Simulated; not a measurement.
Values are calculated unless marked as measured or tabulated.
Correlation energies from several functionals, in hartree. Species: Bi82+ 1s1; Hs2+ [Rn] 5f14 6d5 7s1; H 1s1. Code: a radial shooting solver on a logarithmic mesh with Libxc functionals. Model: non-relativistic Kohn-Sham, r2SCAN, spin-polarised, spherical densities, point nucleus; meta-GGA in the generalised Kohn-Sham scheme. Every spin shell is full or empty, so the densities are truly spherical. Functionals are evaluated on that one density, not self-consistently.

| functional | Bi82+ | Hs2+ | H |
|---|---|---|---|
| PW92 | -0.080752 | -11.559 | -0.022090 |
| VWN5 | -0.080668 | -11.605 | -0.022049 |
| PZ | -0.081808 | -11.569 | -0.022232 |
| Wigner | 0 | -5.6348 | 0 |
| Chachiyo | -0.080651 | -11.443 | -0.022113 |
| PBEsol | -0.0085782 | -7.7729 | -0.0077917 |
| P86 | -0.075149 | -7.8128 | -0.0024891 |
| AM05 | -0.070331 | -10.971 | -0.019313 |
| OP (B88) | 0 | -5.8068 | 0 |
| TPSS | 0 | -6.9838 | 0 |
| revTPSS | 0 | -7.0290 | 0 |
| SCAN | 0 | -7.0440 | 0 |
| r2SCAN | 0 | -7.0433 | 0 |
| B95 | 0 | -8.7531 | 0 |
| Tao-Mo | 0 | -6.8700 | 0 |

Cost: 3 timed runs behind this took 0.07 to 0.51 s of wall time each, on one thread (processor not recorded).
